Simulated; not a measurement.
Dibenziodolium (C12H8I⁺), relaxed as a singlet with RKS PBE-D4/def2-SVP, starting from the GFN2-xTB geometry. Force threshold 0.03 eV/Å.

In the def2 sets I takes a core potential; there is no spin–orbit coupling.

Start:

```xyz
21

C    -3.045   -0.243   -1.765
C    -3.090   -0.116   -0.385
C    -1.927   -0.028    0.357
C    -0.678   -0.060   -0.265
C    -0.685   -0.191   -1.656
C    -1.823   -0.284   -2.423
I     1.307   -0.228   -2.472
C     1.763   -0.003   -0.380
C     3.042    0.093    0.115
C     3.189    0.241    1.487
C     2.073    0.290    2.309
C     0.800    0.190    1.779
C     0.606    0.040    0.405
H    -3.955   -0.313   -2.338
H    -4.045   -0.083    0.117
H    -1.979    0.068    1.431
H    -1.778   -0.384   -3.496
H     3.906    0.057   -0.530
H     4.180    0.319    1.906
H     2.198    0.409    3.373
H    -0.059    0.227    2.431
```

```csv
step,energy (eV),largest force component (eV/Å),SCF passes
1,-20642.6134,0.773,24
2,-20642.7667,0.256,22
3,-20642.7829,0.102,22
4,-20642.7839,0.010,24
```

Force components are those of the run's own axes.

End:

Cartesian coordinates in Å:
```
C -3.078 -0.258 -1.794
C -3.128 -0.122 -0.397
C -1.955 -0.018 0.359
C -0.686 -0.046 -0.265
C -0.705 -0.185 -1.669
C -1.841 -0.292 -2.464
I 1.291 -0.209 -2.442
C 1.783 0.009 -0.371
C 3.086 0.093 0.107
C 3.234 0.235 1.499
C 2.104 0.287 2.333
C 0.813 0.199 1.802
C 0.609 0.055 0.411
H -4.004 -0.339 -2.382
H -4.102 -0.097 0.113
H -2.013 0.088 1.452
H -1.798 -0.398 -3.557
H 3.967 0.052 -0.549
H 4.246 0.305 1.923
H 2.235 0.398 3.419
H -0.059 0.241 2.471
```

By distances, no bond broke or formed. The bond that changes most is C1–H14, from 1.08 to 1.10 Å (atoms count from 1).

No frequencies were taken in this run, so the end may be a saddle point.

It took 20 s on 4 threads of Arm Neoverse V1 on a shared host.
